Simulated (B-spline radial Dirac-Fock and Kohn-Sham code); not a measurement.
The computed values come from an atomic code on a B-spline grid: Dirac-Fock energy differences between relaxed states, corrected for Breit and QED terms. No correlation.

**Question.** Identify the element and charge state from the binding energies below (tabulated ground configuration; the least bound level is included).

```
level  binding energy (eV)
   2s              20361.1
2p1/2              19620.2
3p3/2               5354.3
3d3/2               4831.7
4p1/2               2532.5
4p3/2               2332.4
   4f               1780.9
```

**Answer.** Fr⁴⁰⁺: Z = 87 with 47 electrons, [Kr] 4d10 4f1.

**Question.** An atom or ion in its tabulated ground configuration has these computed binding energies (the last is its least bound level). Which is it?

| level | binding energy (eV) |
| --- | --- |
| K | 25355.9 |
| L1 | 4594.0 |
| L2 | 4320.7 |
| M1 | 1515.8 |
| M2 | 1407.0 |
| M3 | 1373.7 |
| M4,5 | 1212.1 |

**Answer.** Pd²⁴⁺: Z = 46 with 22 electrons, [Ar] 3d4. The hydrogen-like estimate √(E/Ry) = 43.2 for the K level lies 2.8 below Z (screening lowers it, relativity raises it); the outermost level, at 1212.1 eV, fixes the charge.

**Question.** Identify the element and charge state from the binding energies below (tabulated ground configuration; the least bound level is included).

```
level  binding energy (eV)
   3s               5235.7
   4s               1380.3
4p3/2               1017.8
4d3/2                762.9
   6s                87.23
6p1/2                66.48
6p3/2                57.66
```

**Answer.** Th⁴⁺: Z = 90 with 86 electrons, [Xe] 4f14 5d10 6s2 6p6.
